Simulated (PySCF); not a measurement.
CH$_{6}$BN (SMILES CBN), singlet, geometry from GFN2-xTB.

Here is a job for PySCF.
```python
from pyscf import gto, scf, mcscf, mrpt
import numpy

mol = gto.M(
    atom='''
B    -0.424003   -0.139544    0.333374
H    -1.240061   -0.487208    1.102521
C     1.105189   -0.503767    0.529679
H     1.246260   -1.582645    0.566940
H     1.478703   -0.116666    1.476203
H     1.746442   -0.116055   -0.259348
N    -0.825317    0.602448   -0.760326
H    -1.777931    0.868168   -0.945213
H    -0.187315    0.937588   -1.463762
''',
    basis='6-31g',
    charge=0,
    spin=0,
    verbose=4,
)

mf = scf.RHF(mol)
mf.kernel()
mc = mcscf.CASSCF(mf, 6, 4)
mc.fix_spin_(ss=0.0)
mc.kernel()
occ = numpy.linalg.eigvalsh(mc.fcisolver.make_rdm1(mc.ci, mc.ncas, mc.nelecas))[::-1]
ss = mc.fcisolver.spin_square(mc.ci, mc.ncas, mc.nelecas)[0]
print('natural occupations', occ.round(4), ' <S^2>', round(ss, 4))
e2 = mrpt.NEVPT(mc).kernel()
print('E(NEVPT2) = %.10f' % (mc.e_tot + e2))
```

What does this run give for the natural occupations of the active orbitals, SCF-reference HOMO-LUMO gap, SCF-reference HOMO energy, NEVPT2 correction, SCF-reference Mulliken (on the basis functions themselves) charges in atom order, SCF-reference dipole moment?


```json
{
  "natural_occupations_of_the_active_orbitals": "1.98, 1.98, 0.02, 0.02, 0.00, 0.00",
  "SCF-reference HOMO-LUMO gap": "16.83 eV",
  "SCF-reference HOMO energy": "-11.57 eV",
  "NEVPT2 correction": "-0.2100 Eh",
  "SCF-reference Mulliken (on the basis functions themselves) charges in atom order": "B1 0.68, H2 -0.09, C3 -0.74, H4 0.16, H5 0.16, H6 0.13, N7 -0.98, H8 0.35, H9 0.35",
  "SCF-reference dipole moment": "1.52 D"
}
```
